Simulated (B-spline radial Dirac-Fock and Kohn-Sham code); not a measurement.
In the model described below, an M4 (3d3/2) vacancy in Lr⁵⁺ in the configuration [Rn] 5f12, lives for 0.13 fs, which corresponds to a natural width of 5.25 eV. Out of 1000 such holes, about 74 decay by emitting a photon, 99 by a Coster-Kronig transition that moves the hole within the M shell, and the rest by ordinary Auger emission. The strongest X-ray line is Mβ (M4-N6) (its energy is left out as unreliable), with 85 % of the radiative rate. The strongest electron group is M4-N6N7 (its energy is left out as unreliable), with 17 % of the non-radiative rate. The Coster-Kronig yields by final subshell (the deeper hole where both stay in the shell) are M5 0.099.

Level of theory: a relativistic independent-particle model: LDA orbitals of the hole state, radiative multipoles to third order, Auger rates from the Coulomb interaction with a continuum orbital, Dirac-Fock energies; a radial atomic solver.

Values without a named source are computed, but for edge energies of neutral atoms, which are taken from tables.
